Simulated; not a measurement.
Reactions of `C=C1[SiH2]S1`.

Program: an electronic-structure code. Geometries: PBE0-D4/def2-TZVP. ΔE: electronic, gas phase. CBS: MP2 limit from def2 TZ/QZ plus the TZ coupled-cluster correction, frozen cores. This one scheme is used for every species, atoms too. DFT in def2-TZVPP. No spin–orbit coupling; open shells (•) take unrestricted orbitals. Spin–orbit coupling would lower the free atoms: a little for C, S, Si. Each species was taken in one conformer, which may not be the lowest.

```json
{"reaction": "`C=C1[SiH2]S1` → `SC1=C[SiH2]1`", "PBE-D4 (kJ/mol)": "97", "MP2/CBS(def2) (kJ/mol)": "97", "CCSD(T)/CBS(def2) (kJ/mol)": "97"}
{"reaction": "`C=C1[SiH2]S1` → `[SiH3]C#CS`", "PBE-D4 (kJ/mol)": "102", "MP2/CBS(def2) (kJ/mol)": "81", "CCSD(T)/CBS(def2) (kJ/mol)": "81"}
{"reaction": "`C=C1[SiH2]S1` → 2 C• + 4 H• + S• + Si•", "PBE-D4 (kJ/mol)": "3024", "MP2/CBS(def2) (kJ/mol)": "2996", "CCSD(T)/CBS(def2) (kJ/mol)": "2939"}
{"reaction": "`C=C1[SiH2]S1` → `C#CS[SiH3]`", "PBE-D4 (kJ/mol)": "84", "MP2/CBS(def2) (kJ/mol)": "60", "CCSD(T)/CBS(def2) (kJ/mol)": "62"}
{"reaction": "`C=C1[SiH2]S1` → `S=C1C[SiH2]1`", "PBE-D4 (kJ/mol)": "123", "MP2/CBS(def2) (kJ/mol)": "133", "CCSD(T)/CBS(def2) (kJ/mol)": "128"}
{"reaction": "`C=C1[SiH2]S1` → `C#C[SiH2]S`", "PBE-D4 (kJ/mol)": "24", "MP2/CBS(def2) (kJ/mol)": "-13", "CCSD(T)/CBS(def2) (kJ/mol)": "-14"}
{"reaction": "`C=C1[SiH2]S1` → `C1=CS[SiH2]1`", "PBE-D4 (kJ/mol)": "-36", "MP2/CBS(def2) (kJ/mol)": "-49", "CCSD(T)/CBS(def2) (kJ/mol)": "-48"}
```

Largest T1 diagnostic: 0.017, for `S=C1C[SiH2]1`.

Wall-clock times of runs on species here (8 atoms): PBE-D4/def2-TZVPP single point (7 runs), 1.2 to 4.9 s each; PBE0-D4/def2-TZVPP single point (7 runs), 1.4 to 6 s each; PBE0-D4/def2-TZVP relaxation (7 runs), 7.5 to 44 s each; CCSD(T)/def2-TZVPP single point (7 runs), 16 to 79 s each; PBE0-D4/def2-TZVP vibrational analysis (7 runs), 60 s to 4.1 min each. They ran on 2 to 4 threads of various Arm Neoverse and Intel Xeon processors (where recorded). Some hosts were shared, and the program was a development build.
